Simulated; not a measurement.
Species: Ru. Configuration: [Kr] 4d6 5s1 5p1 (not the ground configuration).

All-electron calculation, Dirac Kohn-Sham, PBE, spin-unpolarised, spherical densities, finite nucleus; open shells fill j = l - 1/2 first; Fermi nuclear charge, rms radius 4.4809 fm. Program: a radial shooting solver on a logarithmic mesh with Libxc functionals.

Energy parts (hartree):
| part | energy |
|---|---|
| total | -4531.28216 |
| kinetic | 4715.26934 |
| electron-nucleus | -10954.66287 |
| Hartree | 1841.53882 |
| exchange-correlation | -133.42746 |

Orbitals (lengths in bohr, moments of r in powers of bohr; <r^-3> diverges for s and p1/2):
orbital  occ.  eigenvalue (hartree)  <r^-3>      <r>
1s1/2       2             -805.9126       -  0.03344
2s1/2       2             -116.0038       -   0.1453
2p1/2       2             -107.2023       -   0.1236
2p3/2       4             -102.3911    2801   0.1284
3s1/2       2             -20.57737       -   0.4024
3p1/2       2             -17.16297       -   0.3956
3p3/2       4             -16.34661   482.3   0.4063
3d3/2       4             -10.30436   72.04   0.3821
3d5/2       6             -10.14530   68.35   0.3856
4s1/2       2              -2.97769       -    1.016
4p1/2       2              -1.95872       -    1.101
4p3/2       4              -1.83312   74.26    1.131
4d3/2       4              -0.33850   6.101    1.579
4d5/2       2              -0.32544   5.719    1.599
5s1/2       1              -0.22397       -    3.132
5p1/2       1              -0.07923       -    4.343
5p3/2       0              -0.07323   3.504    4.504

The highest occupied level is 5p1/2 at -2.156 eV. Summed over all electrons, <r^2> = 66.35 bohr^2, which gives a Langevin (diamagnetic) susceptibility term of -52.6 x 10^-6 cm^3/mol.

The calculation behind this took 0.18 s of wall time on one thread (processor not recorded).
